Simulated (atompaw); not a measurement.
As (Z = 33): PAW (atompaw) pseudisation with PBE, scalar-relativistic reference atom.

The input file (atompaw 4.2.0.5):

```
As 33
GGA-PBE scalarrelativistic loggrid 1500 logderivrange -5 5 251
4 4 3 0 0 0
4 1 3
0 0 0
c
c
c
v
c
c
v
v
2
1.50 1.45 1.15 1.40
y
-0.7
n
y
0.8
n
y
-2.15
n
custom rrkj gramschmidtortho sinc
3 0 vpsmatchnc
1.40
1.50
1.50
1.50
1.50
1.50
PWSCFOUT
UPFDX 0.0125d0 UPFXMIN -7.d0 UPFZMESH 33.d0
END
```

Command:

```bash
atompaw < As.input > As.log
```

Output (summary file):

```
[... start of the log left out ...]
   Valence                  :     -356.42937347159136

 PAW parameters:
       lmax =            2
         rc =    1.5009672494739563
        irc =         1029
   rc_shape =    1.4511256307929303
    rc_vloc =    1.1553290705381800
    rc_core =    1.4029387875095733
   Vloc: VPS match (norm-conservation) with l= 3;e=   0.0000E+00
   Projector type: RRKJ pseudization + Gram-Schmidt ortho.
   Sinc^2 compensation charge shape zeroed at   1.4511E+00

 Number of basis functions     6
 No.   n  nodes  l      Energy         Cp coeff         Occ
  1    4    3    0   -0.1065307E+01  0.1000000E+01  0.2000000E+01
  2  999    4    0   -0.7000000E+00  0.1866351E-01  0.0000000E+00
  3    4    2    1   -0.3818266E+00  0.1000000E+01  0.3000000E+01
  4  999    3    1    0.8000000E+00  0.3908333E-02  0.0000000E+00
  5    3    0    2   -0.2987393E+01  0.1000000E+01  0.1000000E+02
  6  999    1    2   -0.2150000E+01  0.6067563E+00  0.0000000E+00

 Eigenvalues of overlap operator (in the basis of projectors):
    1       -2.66718504E-01
    2       -1.54203205E-01
    3        4.51062538E+00
    4        3.79056306E+01
    5        7.58249083E+01
    6        9.41868571E+01

The overlap operator has at least one negative eigenvalue!
It might be not positive definite...
Program is stopping.
This probably means that your projectors are too similar
or that your PAW basis is incomplete.
Advice: try to change your input parameters (f.i. : reference energies).
```

The run stopped because the overlap operator built from these waves and projectors is not positive definite.

The run took about 13 s on one core of a shared server CPU.
